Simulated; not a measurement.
A set of 12 reactions (isomerisation), with CCSD(T)/CBS values in kJ/mol:

```json
{"reaction": "`CCOC#N` → `NC1CC1=O`", "ΔE": "92.2"}
{"reaction": "`CBN[SiH3]` → `CB(N)[SiH3]`", "ΔE": "54.8"}
{"reaction": "`C[Si](O)(F)Cl` → `O[SiH](F)CCl`", "ΔE": "192.3"}
{"reaction": "`C[SiH2]C1=C[SiH2]1` → `C#CC([SiH3])[SiH3]`", "ΔE": "43.4"}
{"reaction": "`C#CC(C)OC` → `C=C(C=O)CC`", "ΔE": "-155.4"}
{"reaction": "`CC(C)CN` → `CNC(C)C`", "ΔE": "26.2"}
{"reaction": "`CC(O)(F)[SiH2]F` → `OC[SiH](F)CF`", "ΔE": "37.2"}
{"reaction": "`c1cnoc1` → `C=C1N=C1O`", "ΔE": "114.4"}
{"reaction": "`OC[SiH2]O[SiH3]` → `O[SiH2]C[SiH2]O`", "ΔE": "-119.1"}
{"reaction": "`C[CH]([AlH2])[GeH3]` → `[CH3][AlH][CH2][GeH3]`", "ΔE": "-64.6"}
{"reaction": "`C=C(C)CCC` → `C/C=C(\\C)CC`", "ΔE": "-2.0"}
{"reaction": "`OC/C=C/Br` → `C=C(Br)OC`", "ΔE": "29.7"}
```

Calculated with an electronic-structure code (gas phase, PBE0-D4/def2-TZVP geometries, no zero-point term in ΔE). CBS: MP2 limit from def2 TZ/QZ plus the TZ coupled-cluster correction, frozen cores. Double bonds are as drawn, so ΔE can hold a change between cis and trans. DFT in def2-TZVPP. B3LYP here is the variant with VWN-RPA as its local correlation; programs differ in this. For Br, Ge outer-core shells are correlated without core-valence functions, which leaves a few kJ/mol of doubt a bond. Scalar relativity is left out up to krypton. One conformer a species, not always the lowest.

Problem. Give the mean, mean absolute and largest difference (level minus CCSD(T)/CBS, kJ/mol) for: PBE-D4, r2SCAN-D4, B3LYP-D4, ωB97X-V, ωB97M-V, PBE, r2SCAN, B3LYP, HF/def2-TZVPP, CCSD(T)/def2-TZVPP, HF/def2-QZVPP, MP2/def2-QZVPP, HF/CBS(def2), CCSD/CBS(def2). (Estimate.)

Solution. The calculation gave: 
```
             level  mean  mean absolute  largest
            PBE-D4  -6.4            9.1    -27.7
         r2SCAN-D4  -3.1            7.3     16.4
          B3LYP-D4  -3.1            4.8    -11.4
           ωB97X-V  -1.3            4.3    -13.2
           ωB97M-V  -1.3            3.2     -9.2
               PBE  -6.3            9.6    -27.0
            r2SCAN  -3.1            7.3     16.9
             B3LYP  -2.9            5.2     12.8
     HF/def2-TZVPP   2.0           11.2    -30.2
CCSD(T)/def2-TZVPP   0.2            1.8      6.4
     HF/def2-QZVPP   2.1           11.4    -30.3
    MP2/def2-QZVPP   1.1            3.4     -7.6
      HF/CBS(def2)   2.1           11.4    -30.3
    CCSD/CBS(def2)   0.3            2.0     -6.6
```

The largest T1 diagnostic in the set is 0.016, for `c1cnoc1` (customary mark 0.02).

CCSD(T)/CBS is a level of theory with its own doubt, and the functionals carry their triple-zeta basis error, so these figures describe this set and don't rank the functionals.

Wall-clock times of runs on species here (8 to 18 atoms): PBE-D4/def2-TZVPP single point (24 runs), 1.2 to 4.8 s each on 2 to 4 threads, plus one NVIDIA H100 GPU for 3 of the runs; r2SCAN-D4/def2-TZVPP single point (24 runs), 2 to 9 s each on 2 to 4 threads, plus one NVIDIA H100 GPU for 3 of the runs; MP2/def2-QZVPP single point (24 runs), 5.5 to 43 s each on 2 to 4 threads, plus one NVIDIA H100 GPU for 3 of the runs; CCSD(T)/def2-TZVPP single point (24 runs), 11 s to 19 min each on 2 to 4 threads, plus one NVIDIA H100 GPU for 3 of the runs. They ran on various AMD EPYC, Arm Neoverse and Intel Xeon processors (where recorded). Some hosts and some GPUs were shared with other jobs. The program was a development build.
